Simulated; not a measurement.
The aluminium ion Al3+, 10 electrons, occupied as [Ne].

Method: non-relativistic Kohn-Sham, PBE, spin-polarised, spherical densities, point nucleus; computed with a radial shooting solver on a logarithmic mesh with Libxc functionals.

Energy parts (hartree):
part                      energy
total                 -240.26430
kinetic                239.91830
electron-nucleus      -561.06479
Hartree                 98.55865
exchange-correlation   -17.67645

Orbitals (lengths in bohr, moments of r in powers of bohr; r(max) is where P^2 peaks; r(90%) holds 90 % of the orbital's charge):
orbital  occ.  eigenvalue (hartree)   r(max)  r(90%)
1s          2             -56.71349  0.07869   0.215
2s          2              -5.22385   0.4973   0.987
2p          6              -3.82687   0.4279    1.01

The highest occupied level is 2p at -104.13 eV. Summed over all electrons, <r^2> = 3.686 bohr^2, which gives a Langevin (diamagnetic) susceptibility term of -2.92 x 10^-6 cm^3/mol. For comparison, the ionisation energy in NIST's Atomic Spectra Database is 119.99 eV (measured). In exact Kohn-Sham theory the highest level is minus the ionisation energy, but local and semilocal functionals leave it too shallow, through self-interaction and a potential that decays too fast; potentials with the right tail come closer. Virial ratio -V/T = 2.00144. The electron density at the nucleus is 1401 e/bohr^3. The density falls to 0.001 e/bohr^3 at r = 1.98 bohr.

Run on one thread of a shared host, so times are rough (Arm Neoverse V2): 0.07 s of CPU time, 0.07 s wall, 14 iterations on 2476 mesh points.
